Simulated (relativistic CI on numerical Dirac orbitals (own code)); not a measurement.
Inner-shell lines of No LXXXII

Method of calculation: Dirac-Coulomb-Breit CI, KLI orbitals optimised for each configuration, QED by a radiative potential, unscaled Slater integrals (own radial code, finite nucleus).

Configurations in the expansion (outside the closed core 1s2 2p6 3s2 3p6): 2s²3d³, 2s3d³4p. Levels of other configurations are missing.

The table holds the strongest lines. The upper levels have an inner-shell vacancy. Auger decay, open to those above the ionisation limit, is not computed, and radiative decays to configurations outside the model are missing too. Absolute energies can be off by a few tenths of a per cent, so close lines can change order. LS names give the leading component, which can be well under half, for lower levels too. Brackets number the levels in order of energy.

```
 E (eV)                  Upper               Lower   A (s⁻¹)  gA (s⁻¹)
29142.3    2s3d³4p ²F°5/2 [21]    2s²3d³ ²D3/2 [1]  6.60e+14  3.96e+15
29144.8    2s3d³4p ⁴H°9/2 [30]    2s²3d³ ²G7/2 [5]  4.64e+14  4.64e+15
29146.8   2s3d³4p ²H°11/2 [29]    2s²3d³ ²H9/2 [4]  6.57e+14  7.89e+15
29147.2    2s3d³4p ⁶G°7/2 [24]    2s²3d³ ⁴F5/2 [2]  5.89e+14  4.71e+15
29149.4    2s3d³4p ²F°7/2 [43]    2s²3d³ ²D5/2 [7]  6.50e+14  5.20e+15
29154.9    2s3d³4p ²G°9/2 [33]    2s²3d³ ²H9/2 [4]  4.41e+14  4.41e+15
29155.7   2s3d³4p ⁴G°11/2 [56]    2s²3d³ ⁴F9/2 [9]  6.26e+14  7.52e+15
29156.0   2s3d³4p ²I°13/2 [59]  2s²3d³ ²H11/2 [11]  6.57e+14  9.20e+15
29156.7    2s3d³4p ⁶G°9/2 [52]    2s²3d³ ⁴F7/2 [8]  5.51e+14  5.51e+15
29161.1   2s3d³4p ⁴G°11/2 [63]  2s²3d³ ²H11/2 [11]  3.37e+14  4.04e+15
29161.7    2s3d³4p ⁴H°7/2 [37]    2s²3d³ ²G7/2 [5]  4.31e+14  3.45e+15
29162.1    2s3d³4p ²G°9/2 [72]   2s²3d³ ²F7/2 [14]  5.69e+14  5.69e+15
29163.5    2s3d³4p ⁴F°5/2 [64]   2s²3d³ ⁴P3/2 [10]  6.10e+14  3.66e+15
29167.9    2s3d³4p ²F°5/2 [86]   2s²3d³ ²D3/2 [16]  6.53e+14  3.92e+15
29168.4    2s3d³4p ²F°5/2 [40]    2s²3d³ ²G7/2 [5]  5.55e+14  3.33e+15
29168.9  2s3d³4p ⁴G°11/2 [122]   2s²3d³ ²G9/2 [17]  6.60e+14  7.92e+15
29171.8    2s3d³4p ²G°7/2 [41]    2s²3d³ ²H9/2 [4]  4.36e+14  3.49e+15
29174.8   2s3d³4p ²F°7/2 [139]   2s²3d³ ²D5/2 [19]  6.60e+14  5.28e+15
29177.6   2s3d³4p ²D°5/2 [131]   2s²3d³ ²P3/2 [18]  6.61e+14  3.96e+15
29181.5   2s3d³4p ²I°11/2 [74]  2s²3d³ ²H11/2 [11]  3.34e+14  4.01e+15
29184.0    2s3d³4p ⁴D°7/2 [69]    2s²3d³ ⁴F9/2 [9]  4.61e+14  3.69e+15
29185.8    2s3d³4p ²G°9/2 [79]  2s²3d³ ²H11/2 [11]  6.01e+14  6.01e+15
29197.3   2s3d³4p ²F°7/2 [129]   2s²3d³ ²G9/2 [17]  6.64e+14  5.31e+15
29199.3   2s3d³4p ²G°9/2 [130]   2s²3d³ ²G9/2 [17]  3.51e+14  3.51e+15
29813.2  2s3d³4p ²H°11/2 [159]  2s²3d³ ²H11/2 [11]  3.37e+14  4.04e+15
29819.6   2s3d³4p ²H°9/2 [117]    2s²3d³ ²G7/2 [5]  4.26e+14  4.26e+15
29821.4  2s3d³4p ²H°11/2 [113]    2s²3d³ ²H9/2 [4]  3.85e+14  4.62e+15
29823.4   2s3d³4p ²F°7/2 [135]    2s²3d³ ²D5/2 [7]  4.31e+14  3.45e+15
29825.4   2s3d³4p ⁴F°9/2 [212]   2s²3d³ ²G9/2 [17]  3.60e+14  3.60e+15
29825.7   2s3d³4p ⁴D°7/2 [213]   2s²3d³ ²G9/2 [17]  4.70e+14  3.76e+15
29827.0   2s3d³4p ²F°5/2 [208]   2s²3d³ ²D3/2 [16]  5.72e+14  3.43e+15
29833.6  2s3d³4p ⁴G°11/2 [168]    2s²3d³ ⁴F9/2 [9]  3.93e+14  4.72e+15
29833.9   2s3d³4p ²G°9/2 [197]   2s²3d³ ²F7/2 [14]  3.24e+14  3.24e+15
29836.3  2s3d³4p ²I°13/2 [184]  2s²3d³ ²H11/2 [11]  4.41e+14  6.18e+15
29847.4  2s3d³4p ⁴G°11/2 [214]   2s²3d³ ²G9/2 [17]  4.36e+14  5.23e+15
```

Cost: the calculation behind this took 0.33 s on one thread (processor not recorded).
